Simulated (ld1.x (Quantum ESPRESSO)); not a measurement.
**Which setting gave this result? (berkelium, TM semilocal)**

Base potential:

ld1.x (Quantum ESPRESSO) 7.5 input, shortened:

```
&input
   title='Bk', zed=97., rel=1, dft='PBE', iswitch=3,
   config='[Rn] 5f9 6d0 7s2 7p0'
 /
 &inputp
   pseudotype=1, tm=.true., lloc=0,
   nlcc=.true., rcore=0.65
 /
4
7P  2  1   0.00   0.00  4.20  4.20  0.0
6D  3  2   0.00   0.00  2.50  2.50  0.0
5F  4  3   9.00   0.00  1.10  1.10  0.0
7S  1  0   2.00   0.00  3.20  3.20  0.0
 &test
   configts(1)='5f9 6d0 7s2 7p0'
 /
```

Cutoffs, loose and tight: the cutoffs (Ry, on a coarse ladder) from which the occupation-weighted sum of valence levels, in a spherical-Bessel basis at the reference potential, stays within 10 and 1 mRy of its value at 400 Ry. They do not see the model core or the augmentation charge, which bear on the density cutoff. Test errors are all-electron minus pseudo excitation energies from the reference, over the configurations 5f9 6d0 7s1 7p0; 5f9 6d0 7s0 7p0; 5f8 6d0 7s0 7p0; 5f7 6d0 7s0 7p0; 5f9 6d1 7s1 7p0; 5f9 6d0 7s1 7p1; 5f8 6d1 7s1 7p0; variants that change the core or the reference have their own tests. The largest error is taken over the tests solved by every variant that gives reliable tests at all, those not shown here included: 5f7 6d0 7s0 7p0; 5f8 6d0 7s0 7p0; 5f9 6d0 7s0 7p0; 5f9 6d0 7s1 7p0; 5f9 6d0 7s1 7p1; 5f9 6d1 7s1 7p0.

Only the s radius is moved (1 further runs of the sweep failed or gave no value and are left out):

| s radius (bohr) | cutoff, loose | cutoff, tight | bound ghosts | largest test error (meV) | median size of the test errors |
| --- | --- | --- | --- | --- | --- |
| 2.38 | 180 Ry | 200 Ry | none | -3806 | 76.8 meV |
| 2.88 | 180 Ry | 200 Ry | none | -3472 | 88.6 meV |
| 3.3 | 180 Ry | 200 Ry | none | -3432 | 89.1 meV |
| 4.04 | 180 Ry | 200 Ry | none | -3773 | 114.0 meV |
| 4.4 | 180 Ry | 200 Ry | none | -4042 | 144.0 meV |
| 4.72 | 180 Ry | 200 Ry | none | -4387 | 190.7 meV |

One more run gave cutoff, loose: 180 Ry; cutoff, tight: 200 Ry; bound ghosts: none; largest test error (meV): -3500; median size of the test errors: 92.2 meV. Which value of the s radius was used?

3.54 bohr. The median size of the test errors moves one way along this sweep, from 76.8 meV at 2.38 to 190.7 meV at 4.72 bohr, which places the run between 3.3 and 4.04 bohr.

Run times: 8 timed runs behind this took 1.9 to 2.8 s of wall time each (median 1.9 s), on one thread (processor not recorded).
